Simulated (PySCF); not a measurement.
Choosing a molecule for a target property.

Species are written as SMILES; each is one conformer at its optimised geometry, gas phase, non-relativistic unless stated. Electronic properties by PySCF.

The conformers computed, where there is a choice (atom-mapped SMILES and torsion angles):
- `[CH2:1]=[CH:2][C@:3]([CH3:4])([CH2:5][F:6])[O:7][CH:8]=[O:9]`: C1–C2–C3–C4 52°, C2–C3–C5–F6 60°, C2–C3–O7–C8 177°, C3–O7–C8–O9 -2°
- `[O:1]=[C:2]([OH:3])/[CH:4]=[CH:5]/[F:6]`: O1–C2–C4–C5 0°, H–O3–C2–O1 0°
- `[CH2:1]=[CH:2][CH:3]([CH:4]=[CH2:5])[CH:6]=[O:7]`: C1–C2–C3–C4 -120°, C2–C3–C4–C5 120°, C2–C3–C6–O7 59°
- `[CH2:1]=[C:2]([CH:3]=[O:4])/[CH:5]=[CH:6]/[CH3:7]`: C1–C2–C3–O4 17°, C1–C2–C5–C6 -168°
- `[O:1]=[S:2](=[O:3])(/[CH:4]=[CH:5]\[F:6])[CH2:7][F:8]`: O1–S2–C4–C5 59°, O1–S2–C7–F8 -155°
- `[F:1][C:2]([F:3])([F:4])[S:5][C:6]1=[CH:7][CH2:8]1`: F1–C2–S5–C6 60°, C2–S5–C6–C7 180°

Problem. Wanted: dipole moment between 1.6 D and 3 D (PBE0/def2-SVPD) and lowest singlet excitation above 4.6 eV (TDDFT PBE0/def2-SVPD), at GFN2-xTB geometries. Which candidate meets both?
A. `C(O[C@](C=C)(CF)C)=O`
B. `C(C=O)(=C)/C=C/C`
C. `O=C(/C=C/F)O`
D. `C=CC(C=C)C=O`

Solution. A. Computed values:
```csv
species,dipole moment,lowest singlet excitation
O=C(/C=C/F)O,1.15 D,5.02 eV
C(O[C@](C=C)(CF)C)=O,1.98 D,5.82 eV
C=CC(C=C)C=O,2.50 D,4.12 eV
C(C=O)(=C)/C=C/C,3.35 D,3.58 eV
```

Problem. Wanted: HOMO energy between -8.6 eV and -8.2 eV (PBE0/def2-SVPD) and lowest triplet excitation (Tamm–Dancoff) below 4 eV (TDA PBE0/def2-SVPD), at GFN2-xTB geometries. Which candidate meets both?
A. `C=C[C@](C)(CF)OC=O`
B. `O=S(=O)(/C=C\F)CF`
C. `C=CC(C=O)C=C`
D. `F/C=C/C(O)=O`

Solution. D. Computed values:
```csv
species,HOMO energy,lowest triplet excitation (Tamm–Dancoff)
O=S(=O)(/C=C\F)CF,-8.78 eV,4.26 eV
F/C=C/C(O)=O,-8.38 eV,3.85 eV
C=C[C@](C)(CF)OC=O,-7.93 eV,4.38 eV
C=CC(C=O)C=C,-7.31 eV,3.51 eV
```

Problem. Wanted: smallest rotational constant below 1.3 GHz (GFN2-xTB) and HOMO–LUMO gap below 6.6 eV (PBE0/def2-SVPD), at GFN2-xTB geometries. Which candidate meets both?
A. `C=CC(C=C)C=O`
B. `FC(F)(F)SC1=CC1`
C. `O=S1(=O)C[C@@H](F)[C@@H]1F`
D. `O=S(=O)(/C=C\F)CF`
E. `C=C[C@](C)(CF)OC=O`
F. `O=C(O)/C=C/F`

Solution. B. Computed values:
| species | smallest rotational constant | HOMO–LUMO gap |
| --- | --- | --- |
| C=C[C@](C)(CF)OC=O | 1.038 GHz | 7.53 eV |
| FC(F)(F)SC1=CC1 | 1.111 GHz | 6.43 eV |
| O=S1(=O)C[C@@H](F)[C@@H]1F | 1.260 GHz | 8.31 eV |
| O=S(=O)(/C=C\F)CF | 1.311 GHz | 7.23 eV |
| C=CC(C=C)C=O | 1.482 GHz | 6.18 eV |
| O=C(O)/C=C/F | 1.613 GHz | 6.78 eV |

Problem. Wanted: static isotropic polarisability between 67 au and 80 au (PBE0/def2-SVPD) and electronic spatial extent ⟨r²⟩ about the centre of nuclear charge below 900 bohr² (PBE0/def2-SVPD), at GFN2-xTB geometries. Which candidate meets both?
A. `O=S(/C=C\F)(CF)=O`
B. `FC(F)(F)SC1=CC1`
C. `C(C(C=O)C=C)=C`
D. `O=CO[C@](C=C)(CF)C`
E. `C=C(C=O)/C=C/C`
F. `O=C(O)/C=C/F`

Solution. C. Computed values:
```csv
species,static isotropic polarisability,electronic spatial extent ⟨r²⟩ about the centre of nuclear charge
O=C(O)/C=C/F,45.9 au,649 bohr²
O=S(/C=C\F)(CF)=O,64.4 au,963 bohr²
FC(F)(F)SC1=CC1,69.3 au,1039 bohr²
C(C(C=O)C=C)=C,76.1 au,844 bohr²
O=CO[C@](C=C)(CF)C,78.7 au,1196 bohr²
C=C(C=O)/C=C/C,80.7 au,1008 bohr²
```

Run times: 7 timed runs behind this (TDDFT PBE0/def2-SVPD; inputs of 9 to 18 atoms) needed 7.7 to 62 s of wall time each (median 37 s), on one thread of various AMD EPYC and Arm Neoverse processors. The hosts were shared, so the times are rough.
